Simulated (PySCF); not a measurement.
**Two-component Hartree-Fock for Ds⁷⁵⁺ (darmstadtium, charge +75)**

Start: [Ar] 3d10 4s2 4p5; 4p1/2 filled at m_j = +1/2; 4p3/2 filled at m_j = -3/2, -1/2, +1/2, +3/2. Calculated with PySCF 2.14 in an even-tempered Gaussian basis (15 s from 16 bohr⁻², ratio 2.8; 14 p from 21 bohr⁻², ratio 2.8; 9 d from 38 bohr⁻², ratio 2.8; 4 f from 90 bohr⁻², ratio 3): generalised Hartree-Fock with the X2C-1e Hamiltonian and a Gaussian nucleus; one run each with spin-orbit coupling (SO) screened by Boettger's factors, then bare. This is a chosen level, not necessarily the ground level.

| spinor shell | electrons | ε, screened SO (eV) | ε, bare SO (eV) | weight of nominal j (bare SO) | rms radius, bare SO (bohr) |
| --- | --- | --- | --- | --- | --- |
| 1s1/2 | 2 | -188069.3 | -188056.2 | 1.000 | 0.0112 |
| 2s1/2 | 2 | -42226.0 | -42221.9 | 1.000 | 0.0459 |
| 2p1/2 | 2 | -41169.7 | -41391.8 | 1.000 | 0.0373 |
| 2p3/2 | 4 | -31400.6 | -31362.6 | 1.000 | 0.0498 |
| 3s1/2 | 2 | -14916.9 | -14915.7 | 1.000 | 0.117 |
| 3p1/2 | 2 | -14438.6 | -14492.0 | 1.000 | 0.110 |
| 3p3/2 | 4 | -11980.1 | -11970.2 | 1.000 | 0.133 |
| 3d3/2 | 4 | -11296.7 | -11325.1 | 1.000 | 0.113 |
| 3d5/2 | 6 | -10858.1 | -10841.4 | 1.000 | 0.119 |
| 4s1/2 | 2 | -7119.0 | -7118.6 | 1.000 | 0.245 |
| 4p1/2 | 1 | -6925.3 | -6943.3 | 1.000 | 0.236 |
| 4p3/2 | 4 | -6078.8 | -6075.3 | 1.000 | 0.265 |

```json
{"quantity": "E (hartree)", "screened SO": "-39590.44397", "bare SO": "-39605.49765"}
{"quantity": "M_J", "screened SO": "1/2", "bare SO": "1/2"}
{"quantity": "⟨J²⟩", "screened SO": "0.750", "bare SO": "0.750"}
{"quantity": "⟨L²⟩", "screened SO": "2.430", "bare SO": "2.453"}
{"quantity": "⟨S²⟩", "screened SO": "1.180", "bare SO": "1.202"}
```

Each row is a mean over spinors that exchange with the open shell spreads, by up to 14.747 eV (3p1/2).

Breit and QED terms are absent; they matter most for the inner s and p1/2 levels.

Densities and radii are taken from the X2C orbitals without a picture-change correction, which distorts them close to the nucleus.

Time and hardware: of two timed runs behind this, the shorter took 12 s of wall time and the longer 14 s, on one thread of AMD EPYC 7R43. The hosts were shared with other jobs, which can slow a run. Work shared with other runs, such as the integrals, isn't counted.
